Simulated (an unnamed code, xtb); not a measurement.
## C4H5ClOSi: 6 structures ranked

6 gas-phase structures of C4H5ClOSi, from a drawn sample of its isomers (lower ones may exist). Each was relaxed with GFN2-xTB:

A. `[SiH3]c1coc(Cl)c1`, a singlet
B. `[SiH3]c1ccc(Cl)o1`, a singlet
C. `[SiH3]c1ccoc1Cl`, a singlet
D. `[SiH3]c1cocc1Cl`, a singlet
E. `[SiH3]c1cc(Cl)co1`, a singlet
F. `[SiH3]c1occc1Cl`, a singlet

Problem. Which do you expect lowest at r2SCAN-D4/def2-SVP, and how would the others follow?

Solution. Calculated order at r2SCAN-D4/def2-SVP: C (0.0), D (0.0), B (3.9), F (5.0), A (5.9), E (8.8) kJ/mol. Less than 1 kcal/mol parts C and D; D and B; B and F; F and A; A and E, so the order within those pairs means little.

Energies above the lowest of each column, in kJ/mol; the last columns are at B3LYP-D3(BJ)/def2-SVP geometries:

```
structure  GFN2-xTB  HF/STO-3G  r2SCAN-D4/def2-SVP  B3LYP-D3(BJ)/def2-SVP  CCSD(T)/def2-SVP + ΔMP2/def2-TZVPP
        C       9.3        6.4                 0.0                    1.8                                 1.0
        D       5.4        3.5                 0.0                    0.0                                 0.0
        B       7.3        3.8                 3.9                    6.2                                 4.4
        F       0.0        0.0                 5.0                    5.0                                 6.0
        A      14.6        8.4                 5.9                    5.4                                 2.2
        E       4.8        2.3                 8.8                    9.1                                 7.9
```

CCSD(T)/def2-SVP + ΔMP2/def2-TZVPP puts D lowest, with A and C within 1 kcal/mol; GFN2-xTB picks F, HF/STO-3G picks F. CCSD(T)/def2-SVP + ΔMP2/def2-TZVPP orders those it was run on as D (0.0), C (1.0), A (2.2), B (4.4), F (6.0), E (7.9) kJ/mol. Less than 1 kcal/mol parts D and C; C and A; A and B; B and F; F and E, so the order within those pairs means little. ΔMP2 is the change of the MP2 energy from the smaller to the larger basis.

Over these structures GFN2-xTB departs from r2SCAN-D4/def2-SVP by 5.0 kJ/mol on average once a common shift is removed. The r2SCAN-D4/def2-SVP energy: about 5.7 s on a shared host (unnamed code, xtb 6.7.1).

Hardware used for the timed runs behind this: 2 threads of Intel Xeon at 2.5 GHz (Skylake/Cascade Lake). The machines were shared with other jobs. The unnamed code was a development build.
